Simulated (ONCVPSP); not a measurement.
## Configuration tests for Gd (ONCV)

gadolinium, optimised norm-conserving Vanderbilt (ONCV), made with ONCVPSP 4.0.1 (PBE, scalar-relativistic). Core [Kr] 4d10, reference 4f7 5s2 5p6 5d1 6s2. Waves: 5s+6s: rc 2.35 bohr, ncon 4, nbas 7, qcut 6.6 1/bohr, 3 projectors, debl 2.1 Ha; 5p: rc 1.70 bohr, ncon 3, nbas 7, qcut 4.4 1/bohr, 1 projector; 5d: rc 2.30 bohr, ncon 3, nbas 6, qcut 4.8 1/bohr, 1 projector; 4f: rc 1.10 bohr, ncon 4, nbas 9, qcut 15.4 1/bohr, 2 projectors, debl 1.9 Ha. Local part: polynomial inside 0.85 bohr (lpopt 5, dvloc0 3 Ha). Core correction: Teter function, fcfact 6, rcfact 1.35.

Energies are relative to the spin-unpolarised reference configuration 4f7 5s2 5p6 5d1 6s2; without spin polarisation the order of configurations can differ from experiment. Not all tests gave a result: 1 of 4 tests not solved or not reliable.

| valence configuration | charge | ΔE all-electron (eV) | error AE − PS (meV) |
| --- | --- | --- | --- |
| 4f7 5s2 5p6 5d1 6s1 | +1 | 6.645 | -2.0 |
| 4f7 5s2 5p6 5d1 6s0 | +2 | 18.745 | -6.0 |
| 4f7 5s1 5p6 5d1 6s2 | +1 | 55.323 | -114 |

Note: ghosts flagged at negative energy: s at -218.2 eV, p at -85.7 eV; no localised positive-energy state flagged. A true bound ghost makes a file unfit for plane-wave use.

The ONCVPSP run behind this took 4.9 s of wall time on one thread (processor not recorded).
